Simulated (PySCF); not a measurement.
Po (polonium, neutral) across methods

[Xe] 4f14 5d10 6s2 6p4, high-spin 3P determinant. Calculation: PySCF 2.14, in aug-cc-pVTZ-DK3; the spin-free X2C one-electron Hamiltonian (Gaussian nucleus).

| method | E (hartree) | mean ε 6s β (eV) | mean ε 6p α (eV) | mean ε 6p β (eV) | Σ⟨r²⟩ (bohr²) | ⟨S²⟩ |
| --- | --- | --- | --- | --- | --- | --- |
| PBE0 | -22195.39 | -17.322 | -7.232 | -5.937 | 75.72 | 2.004 |
| LDA | -22182.38 | -16.485 | -6.258 | -5.161 | 75.96 | 2.002 |
| B3LYP | -22195.92 | -17.244 | -6.918 | -5.812 | 76.15 | 2.003 |
| r2SCAN | -22195.60 | -16.232 | -6.519 | -5.181 | 75.67 | 2.006 |
| UHF | -22189.24624 | -19.937 | -9.815 | -7.963 | 76.25 | 2.011 |
| PBE | -22195.73 | -16.081 | -6.146 | -4.985 | 76.17 | 2.003 |

Task: Estimate the same row for TPSS.

Result: E (hartree) = -22194.77; mean ε 6s β (eV) = -16.034; mean ε 6p α (eV) = -6.211; mean ε 6p β (eV) = -5.036; Σ⟨r²⟩ (bohr²) = 75.97; ⟨S²⟩ = 2.003.

Spin-orbit coupling is strong in this species (close to jj coupling), so the high-spin LS determinant is a model state, not a physical level.
